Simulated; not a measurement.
Problem. All-electron atom: the radium ion Ra46+ in [Kr] 4d6 (the NIST ground configuration). All-electron calculation, Dirac Kohn-Sham, BLYP, spin-unpolarised, spherical densities, finite nucleus; open shells fill j = l - 1/2 first; Fermi nuclear charge, rms radius 5.7211 fm. Program: a radial shooting solver on a logarithmic mesh with Libxc functionals. Some entries of the table are withheld. Estimate them.

orbital  occ.  eigenvalue (eV)  <r^2> (bohr^2)  r(max) (bohr)
1s1/2       2        -106105.2       0.0002965       0.008784
2s1/2       2        -21275.91        0.004396        0.05190
2p1/2       2        -20582.57             (1)        0.03743
2p3/2       4        -17506.13             (2)        0.04585
3s1/2       2        -6878.523         0.02794         0.1457
3p1/2       2        -6566.908         0.02515         0.1351
3p3/2       4        -5851.453         0.03100         0.1516
3d3/2       4        -5353.336         0.02331         0.1170
3d5/2       6        -5204.264         0.02486         0.1214
4s1/2       2        -3072.444          0.1143         0.3125
4p1/2       2        -2933.963          0.1121         0.3072
4p3/2       4        -2708.291          0.1309         0.3343
4d3/2       4        -2490.653             (3)            (4)
4d5/2       2        -2444.169             (5)            (6)
5s1/2       0        -1727.735          0.3466         0.5684
5p1/2       0              (7)          0.3511         0.5708
5p3/2       0              (8)          0.3968         0.6099

Solution. 
(1) 2p1/2 <r^2> (bohr^2): 0.003054
(2) 2p3/2 <r^2> (bohr^2): 0.004223
(3) 4d3/2 <r^2> (bohr^2): 0.1232
(4) 4d3/2 r(max) (bohr): 0.3175
(5) 4d5/2 <r^2> (bohr^2): 0.1284
(6) 4d5/2 r(max) (bohr): 0.3248
(7) 5p1/2 eigenvalue (eV): -1661.963
(8) 5p3/2 eigenvalue (eV): -1568.970

Run time: the calculation behind this took 0.09 s of wall time on one thread (processor not recorded).
